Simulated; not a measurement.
Bk I, configuration [Rn] 5f9 7s2. All-electron calculation, Dirac Kohn-Sham, BLYP, spin-unpolarised, spherical densities, finite nucleus; open shells fill j = l - 1/2 first; Fermi nuclear charge, rms radius 5.82 fm (estimated from 0.836 A^(1/3) + 0.57 fm). Program: a radial shooting solver on a logarithmic mesh with Libxc functionals.

Normalised radial functions P(r) = r R(r) (large component), r in bohr:

```
   r/bohr * 6p1/2, o 5f5/2 (the largest magnitude, 0.966, reaches the edge; | marks zero, & curves that meet)
0.0006063                             &
0.0008349                             &
 0.001159                             &
 0.001596                             o*
 0.002198                             o*
 0.003027                             o*
 0.004202                             o *
 0.005787                             o *
 0.007969                             o  *
  0.01097                             o   *
  0.01523                             o    *
  0.02098                             o    *
  0.02889                             o    *
  0.03979                             |o*
  0.05523                           * |o
  0.07606                       *     |  o
   0.1047                       *     |      o
   0.1442                             *          o
   0.2002                             |        *    o
   0.2758                             |      *   o
   0.3798                      *      |o
    0.523               &             |
    0.726    o                       *|
   0.9998  o                          |                   *
    1.377        o                    |                          *
    1.896                o            |                  *
    2.632                      o      |       *
    3.625                          o  | *
    4.992                            o*
    6.874                             &
    9.543                             &
    13.14                             &
```

6p1/2: eigenvalue -32.741 eV, 4 radial nodes at r = 0.0477, 0.142, 0.328, 0.733 bohr, <r> = 1.49 bohr, 90 % of the charge inside 2.16 bohr. 5f5/2: eigenvalue -3.837 eV, 1 radial node at r = 0.390 bohr, <r> = 1.24 bohr, 90 % of the charge inside 2.02 bohr.

Time and hardware: the run behind this needed 0.22 s of wall time on one thread (processor not recorded).
